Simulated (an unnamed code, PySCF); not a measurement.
Process, species as SMILES: CN(C)B(Cl)N(C)C [N-[chloro(dimethylamino)boranyl]-N-methylmethanamine] + 7 [H][H] (H2) -> B (BH3) + 4 C (CH4) + Cl (HCl) + 2 N (NH3)
Structures are relaxed separately at B3LYP-D3(BJ)/def2-TZVP in the unnamed code, one conformer each, not searched for the lowest. Frequencies are from the unnamed code or PySCF.

Property: energy of full hydrogenation (enthalpy at 298 K, with B3LYP-D3(BJ) rigid-rotor harmonic-oscillator terms), in kcal/mol. Correlated levels leave the core frozen unless marked. Spin-orbit coupling is left out. No relativistic terms. Basis-set limits of correlation are two-point, X^-3; Hartree-Fock from the larger set. The bracket is a focal-point correction in the basis named.

RI-MP2/CBS(cc-pV(T+d)Z,cc-pV(Q+d)Z)+[CCSD(T)-MP2]/cc-pV(T+d)Z (unnamed code) gives -13.3 kcal/mol.

Another calculation gave -29.6 kcal/mol. Which level was it?
(A) PBE0/def2-TZVPD (unnamed code)
(B) B2GP-PLYP/def2-TZVPD (unnamed code)
(C) B3LYP/def2-TZVPD (unnamed code)
(D) BHLYP/def2-TZVPD (unnamed code)

D, BHLYP/def2-TZVPD (unnamed code). The others give -15.6 (B2GP-PLYP), -19.5 (PBE0), -26.0 (B3LYP) kcal/mol.
